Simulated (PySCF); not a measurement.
# Electron correlation in Pu⁶⁶⁺ (plutonium, charge +66)

Starting occupation: [Ar] 3d10. All numbers are calculated (PySCF 2.14, X2C-1e with screened-nucleus spin-orbit coupling, Gaussian nucleus, in an uncontracted even-tempered set (17 s from 7.9 bohr⁻², ratio 2.6; 15 p from 10 bohr⁻², ratio 2.6; 10 d from 10 bohr⁻², ratio 2.6; 5 f from 11 bohr⁻², ratio 2.8)). Frozen: [Ar]; 10 electrons correlated; the 94 highest virtual spinors left out.

MP2 pair energies summed by pair of shells (mhartree):

```json
{"pair": "3d3/2-3d5/2", "energy": "-191.60", "share (%)": "49.5"}
{"pair": "3d5/2-3d5/2", "energy": "-136.05", "share (%)": "35.2"}
{"pair": "3d3/2-3d3/2", "energy": "-59.04", "share (%)": "15.3"}
```

Total MP2 correlation energy: -386.69 mhartree.

The virtual space was cut to 70 spinors, which keep -382.16 of the -386.69 mhartree of MP2 correlation.

```
  level  correlation energy (mhartree)
   CCSD                        -379.52
    (T)                          -0.08
CCSD(T)                        -379.60
```

Diagnostics: T1 = 2.9e-05, largest double amplitude 0.003.

Cost of the coupled-cluster step: roughly 80 core-seconds, for 10 occupied and 70 virtual spinors.

Iterations:

```
Init t2, MP2 energy = -0.382157298221684
CCSD nocc = 10, nmo = 80
Init t2, MP2 energy = -0.382157298221684
Init E_corr(GCCSD) = -0.382157298221684
cycle = 1  E_corr(GCCSD) = -0.37947519343088  dE = 0.00268210479  norm(t1,t2) = 0.000312513
cycle = 2  E_corr(GCCSD) = -0.379515600659227  dE = -4.04072283e-05  norm(t1,t2) = 5.61067e-06
cycle = 3  E_corr(GCCSD) = -0.379515507774444  dE = 9.28847824e-08  norm(t1,t2) = 1.69988e-07
cycle = 4  E_corr(GCCSD) = -0.37951552176456  dE = -1.3990116e-08  norm(t1,t2) = 4.28866e-09
cycle = 5  E_corr(GCCSD) = -0.379515522013731  dE = -2.49170407e-10  norm(t1,t2) = 4.08007e-11
GCCSD converged
E(GCCSD) = -25680.48387651285  E_corr = -0.3795155220137306
```

At this charge the one-electron X2C treatment keeps the bare 1/r₁₂, with no two-electron picture change or Breit term. The effect here is smaller than on the frozen 1s shell.
